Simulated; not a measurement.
# Molecular dynamics of GeH$_{4}$OSSn

Input file:

```yaml
crystal:
  periodic: [false, false, false]
  atoms:
    - { symbol: O, position_ang: [0.134725, -0.517768, 1.170981] }
    - { symbol: Ge, position_ang: [0.710201, 1.128516, 1.137402] }
    - { symbol: S, position_ang: [0.058227, 1.042395, -1.547465] }
    - { symbol: Sn, position_ang: [-0.654203, -1.035606, -0.578019] }
    - { symbol: H, position_ang: [2.247502, 1.090483, 1.286456] }
    - { symbol: H, position_ang: [-0.198919, 1.910381, 0.026991] }
    - { symbol: H, position_ang: [0.128306, -2.428435, -1.165046] }
    - { symbol: H, position_ang: [-2.33354, -1.247066, -0.387101] }
basis:
  gaussian: { orbitals: def2-mTZVP }
hamiltonian:
  xc: hf
md:
  timestep: 0.5
  n_steps: 200
  ensemble: nve
  temperature: 100.0
  initial_velocities: maxwell_boltzmann
  seed: 7666
```

Command:

```bash
$ dft run input.yaml --threads 2 --pin off --max-ram 3072MiB --backend cpu --events-out ev --progress --plain --runs-dir out
```

It starts at the highest image of a converged band. Of that band: Neighbouring images differ by up to 1.5 eV, so the band resolves the path poorly. A vibrational analysis at the climbing image gives one clearly imaginary mode, 1517i cm⁻¹: a first-order saddle point.

Output, in part (one step line in 4, the closing report, with atoms numbered from 0):

```
md step     0: t =     0.00 fs  T =   100.0 K  F+E_penalty+E_count = -75196.19372887 eV  E_kin = 0.077556 eV  conserved = -75196.11617287 eV  (41 SCF iters)
md step     4: t =     2.00 fs  T =    82.3 K  F+E_penalty+E_count = -75196.17987654 eV  E_kin = 0.063834 eV  conserved = -75196.11604222 eV  (34 SCF iters)
md step     8: t =     4.00 fs  T =    66.4 K  F+E_penalty+E_count = -75196.16740437 eV  E_kin = 0.051514 eV  conserved = -75196.11589064 eV  (33 SCF iters)
md step    12: t =     6.00 fs  T =    93.2 K  F+E_penalty+E_count = -75196.18830908 eV  E_kin = 0.072320 eV  conserved = -75196.11598955 eV  (34 SCF iters)
md step    16: t =     8.00 fs  T =   144.0 K  F+E_penalty+E_count = -75196.22763153 eV  E_kin = 0.111703 eV  conserved = -75196.11592888 eV  (34 SCF iters)
md step    20: t =    10.00 fs  T =   244.5 K  F+E_penalty+E_count = -75196.30518004 eV  E_kin = 0.189634 eV  conserved = -75196.11554563 eV  (34 SCF iters)
md step    24: t =    12.00 fs  T =   514.4 K  F+E_penalty+E_count = -75196.51424821 eV  E_kin = 0.398977 eV  conserved = -75196.11527097 eV  (40 SCF iters)
md step    28: t =    14.00 fs  T =  1047.8 K  F+E_penalty+E_count = -75196.92833740 eV  E_kin = 0.812660 eV  conserved = -75196.11567784 eV  (39 SCF iters)
md step    32: t =    16.00 fs  T =  1749.1 K  F+E_penalty+E_count = -75197.47344731 eV  E_kin = 1.356536 eV  conserved = -75196.11691177 eV  (37 SCF iters)
md step    36: t =    18.00 fs  T =  2317.9 K  F+E_penalty+E_count = -75197.91569085 eV  E_kin = 1.797691 eV  conserved = -75196.11800018 eV  (37 SCF iters)
md step    40: t =    20.00 fs  T =  2510.7 K  F+E_penalty+E_count = -75198.06530734 eV  E_kin = 1.947218 eV  conserved = -75196.11808925 eV  (39 SCF iters)
md step    44: t =    22.00 fs  T =  2343.9 K  F+E_penalty+E_count = -75197.93535469 eV  E_kin = 1.817867 eV  conserved = -75196.11748798 eV  (39 SCF iters)
md step    48: t =    24.00 fs  T =  2011.4 K  F+E_penalty+E_count = -75197.67673955 eV  E_kin = 1.559925 eV  conserved = -75196.11681409 eV  (39 SCF iters)
md step    52: t =    26.00 fs  T =  1717.0 K  F+E_penalty+E_count = -75197.44806980 eV  E_kin = 1.331647 eV  conserved = -75196.11642245 eV  (39 SCF iters)
md step    56: t =    28.00 fs  T =  1569.3 K  F+E_penalty+E_count = -75197.33352901 eV  E_kin = 1.217097 eV  conserved = -75196.11643156 eV  (40 SCF iters)
md step    60: t =    30.00 fs  T =  1548.7 K  F+E_penalty+E_count = -75197.31777561 eV  E_kin = 1.201095 eV  conserved = -75196.11668086 eV  (38 SCF iters)
md step    64: t =    32.00 fs  T =  1566.9 K  F+E_penalty+E_count = -75197.33196968 eV  E_kin = 1.215234 eV  conserved = -75196.11673614 eV  (39 SCF iters)
md step    68: t =    34.00 fs  T =  1596.6 K  F+E_penalty+E_count = -75197.35484933 eV  E_kin = 1.238229 eV  conserved = -75196.11662038 eV  (41 SCF iters)
md step    72: t =    36.00 fs  T =  1656.8 K  F+E_penalty+E_count = -75197.40194424 eV  E_kin = 1.284918 eV  conserved = -75196.11702660 eV  (40 SCF iters)
md step    76: t =    38.00 fs  T =  1667.2 K  F+E_penalty+E_count = -75197.40999650 eV  E_kin = 1.293025 eV  conserved = -75196.11697174 eV  (39 SCF iters)
md step    80: t =    40.00 fs  T =  1644.4 K  F+E_penalty+E_count = -75197.39187353 eV  E_kin = 1.275354 eV  conserved = -75196.11651947 eV  (41 SCF iters)
md step    84: t =    42.00 fs  T =  1711.1 K  F+E_penalty+E_count = -75197.44361543 eV  E_kin = 1.327086 eV  conserved = -75196.11652942 eV  (39 SCF iters)
md step    88: t =    44.00 fs  T =  1861.5 K  F+E_penalty+E_count = -75197.56084002 eV  E_kin = 1.443673 eV  conserved = -75196.11716673 eV  (39 SCF iters)
md step    92: t =    46.00 fs  T =  1943.8 K  F+E_penalty+E_count = -75197.62437931 eV  E_kin = 1.507512 eV  conserved = -75196.11686754 eV  (39 SCF iters)
md step    96: t =    48.00 fs  T =  2092.9 K  F+E_penalty+E_count = -75197.73874854 eV  E_kin = 1.623141 eV  conserved = -75196.11560777 eV  (39 SCF iters)
md step   100: t =    50.00 fs  T =  2542.5 K  F+E_penalty+E_count = -75198.08959851 eV  E_kin = 1.971885 eV  conserved = -75196.11771359 eV  (39 SCF iters)
md step   104: t =    52.00 fs  T =  2793.3 K  F+E_penalty+E_count = -75198.28459050 eV  E_kin = 2.166376 eV  conserved = -75196.11821452 eV  (39 SCF iters)
md step   108: t =    54.00 fs  T =  2683.2 K  F+E_penalty+E_count = -75198.19799212 eV  E_kin = 2.080960 eV  conserved = -75196.11703199 eV  (38 SCF iters)
md step   112: t =    56.00 fs  T =  2547.7 K  F+E_penalty+E_count = -75198.09232578 eV  E_kin = 1.975882 eV  conserved = -75196.11644329 eV  (39 SCF iters)
md step   116: t =    58.00 fs  T =  2583.6 K  F+E_penalty+E_count = -75198.12047743 eV  E_kin = 2.003754 eV  conserved = -75196.11672320 eV  (38 SCF iters)
md step   120: t =    60.00 fs  T =  2705.1 K  F+E_penalty+E_count = -75198.21549744 eV  E_kin = 2.097935 eV  conserved = -75196.11756287 eV  (39 SCF iters)
md step   124: t =    62.00 fs  T =  2660.6 K  F+E_penalty+E_count = -75198.18137714 eV  E_kin = 2.063480 eV  conserved = -75196.11789756 eV  (39 SCF iters)
md step   128: t =    64.00 fs  T =  2339.6 K  F+E_penalty+E_count = -75197.93171737 eV  E_kin = 1.814477 eV  conserved = -75196.11724053 eV  (38 SCF iters)
md step   132: t =    66.00 fs  T =  1857.4 K  F+E_penalty+E_count = -75197.55758082 eV  E_kin = 1.440560 eV  conserved = -75196.11702128 eV  (38 SCF iters)
md step   136: t =    68.00 fs  T =  1273.1 K  F+E_penalty+E_count = -75197.10392504 eV  E_kin = 0.987344 eV  conserved = -75196.11658126 eV  (38 SCF iters)
md step   140: t =    70.00 fs  T =   726.5 K  F+E_penalty+E_count = -75196.67912549 eV  E_kin = 0.563428 eV  conserved = -75196.11569713 eV  (30 SCF iters)
md step   144: t =    72.00 fs  T =   478.7 K  F+E_penalty+E_count = -75196.48654305 eV  E_kin = 0.371289 eV  conserved = -75196.11525386 eV  (30 SCF iters)
md step   148: t =    74.00 fs  T =   671.4 K  F+E_penalty+E_count = -75196.63622472 eV  E_kin = 0.520749 eV  conserved = -75196.11547559 eV  (42 SCF iters)
md step   152: t =    76.00 fs  T =  1232.1 K  F+E_penalty+E_count = -75197.07187168 eV  E_kin = 0.955602 eV  conserved = -75196.11626987 eV  (40 SCF iters)
md step   156: t =    78.00 fs  T =  1922.6 K  F+E_penalty+E_count = -75197.60795119 eV  E_kin = 1.491086 eV  conserved = -75196.11686507 eV  (39 SCF iters)
md step   160: t =    80.00 fs  T =  2566.0 K  F+E_penalty+E_count = -75198.10712806 eV  E_kin = 1.990057 eV  conserved = -75196.11707148 eV  (40 SCF iters)
md step   164: t =    82.00 fs  T =  3060.0 K  F+E_penalty+E_count = -75198.49176499 eV  E_kin = 2.373229 eV  conserved = -75196.11853581 eV  (39 SCF iters)
md step   168: t =    84.00 fs  T =  3089.7 K  F+E_penalty+E_count = -75198.51485148 eV  E_kin = 2.396255 eV  conserved = -75196.11859685 eV  (39 SCF iters)
md step   172: t =    86.00 fs  T =  2676.8 K  F+E_penalty+E_count = -75198.19316234 eV  E_kin = 2.075989 eV  conserved = -75196.11717296 eV  (39 SCF iters)
md step   176: t =    88.00 fs  T =  2233.2 K  F+E_penalty+E_count = -75197.84836295 eV  E_kin = 1.731979 eV  conserved = -75196.11638365 eV  (41 SCF iters)
md step   180: t =    90.00 fs  T =  2010.2 K  F+E_penalty+E_count = -75197.67564399 eV  E_kin = 1.559055 eV  conserved = -75196.11658869 eV  (41 SCF iters)
md step   184: t =    92.00 fs  T =  1940.1 K  F+E_penalty+E_count = -75197.62219046 eV  E_kin = 1.504648 eV  conserved = -75196.11754239 eV  (41 SCF iters)
md step   188: t =    94.00 fs  T =  1739.4 K  F+E_penalty+E_count = -75197.46715215 eV  E_kin = 1.349006 eV  conserved = -75196.11814608 eV  (41 SCF iters)
md step   192: t =    96.00 fs  T =  1321.9 K  F+E_penalty+E_count = -75197.14094451 eV  E_kin = 1.025199 eV  conserved = -75196.11574533 eV  (40 SCF iters)
md step   196: t =    98.00 fs  T =  1375.4 K  F+E_penalty+E_count = -75197.18246564 eV  E_kin = 1.066696 eV  conserved = -75196.11576956 eV  (41 SCF iters)
md step   200: t =   100.00 fs  T =  1857.1 K  F+E_penalty+E_count = -75197.55925137 eV  E_kin = 1.440323 eV  conserved = -75196.11892787 eV  (40 SCF iters)
Total energy: -75197.55925137 eV, -2763.4593317515 hartree
Atom 0 at    -0.100944    -0.413105     1.150979 Å, force     0.071375    -0.508879     1.546878 eV/Å
Atom 1 at     0.706676     1.115345     1.020396 Å, force    -0.392402     0.965107    -1.670684 eV/Å
Atom 2 at     0.157542     1.248242    -1.356296 Å, force    -1.625364    -1.171040     1.219318 eV/Å
Atom 3 at    -0.652490    -1.098168    -0.561226 Å, force     0.666569     1.721762    -2.098439 eV/Å
Atom 4 at     1.991436     1.159155     0.249900 Å, force     1.562951    -0.245416     1.573519 eV/Å
Atom 5 at     0.459360     2.032793     2.298396 Å, force    -0.016763    -0.550278    -1.119398 eV/Å
Atom 6 at     0.286699    -2.370162    -1.160758 Å, force     0.219069    -0.179541     0.180913 eV/Å
Atom 7 at    -2.260074    -1.387959    -0.936047 Å, force    -0.485435    -0.031714     0.367893 eV/Å
Dipole moment:    -0.069749    -0.450133     0.508245 e Å
```

All steps were run. The conserved energy stayed within 0.34 meV per atom of its start (net change -0.34 meV per atom), so the integration is sound. The system heated up, since it started high on the potential surface and ran downhill. A run of 0.1 ps of so small a system gives no equilibrium averages. The orbitals stay closed-shell, which can raise the energy where a bond breaks towards radicals; this wasn't checked here.

The step under study would form S3–H6 and break Ge2–H6. These pairs go: S3–H6 1.82 → 3.75 Å, Ge2–H6 1.63 → 1.59 Å. In the last frame they stand as before the step (other bonds may differ from the relaxed reactants and products). It ends as one piece, GeH4OSSn. Pairs count as bonded within 1.25 times the sum of covalent radii (0.12 Å more for H–H).

Last frame:

```xyz
8
Properties=species:S:1:pos:R:3
O -0.101 -0.413 1.151
Ge 0.707 1.115 1.020
S 0.158 1.248 -1.356
Sn -0.652 -1.098 -0.561
H 1.991 1.159 0.250
H 0.459 2.033 2.298
H 0.287 -2.370 -1.161
H -2.260 -1.388 -0.936
```

Time of the run: 12 min on 2 threads of Arm Neoverse V1, on a shared host, peak memory 0.36 GiB.
